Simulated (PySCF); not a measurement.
# Rn: excitation energy

Rn [Rn] (1S) → Rn [Xe] 4f14 5d10 6s2 6p5 7s1 (3P), as a difference of total energies. Calculation: PySCF 2.14, in aug-cc-pwCVTZ-DK3 (11s10p8d5f1g, 125 functions); the spin-free X2C one-electron Hamiltonian (Gaussian nucleus). Correlated levels: valence: [Xe] 4f14 5d10 frozen; valence and next inner shell: [Kr] 4d10 4f14 frozen. The calculations carry no spin-orbit coupling.

```
                                method  excitation energy (cm⁻¹)
                                   UHF                     61055
                                   LDA                     63887
                                   PBE                     62632
                                  PBE0                     63877
                                r2SCAN                     64751
                         MP2 (valence)                     63697
                     SCS-MP2 (valence)                     64182
    MP2 (valence and next inner shell)                     64312
SCS-MP2 (valence and next inner shell)                     64439
```

A first-order spin-orbit estimate (lowest level to lowest level, LS coupling) adds -1.077 eV.

The promoted electron is Rydberg-like, and one or two diffuse shells describe it only roughly, which tends to raise the upper state.
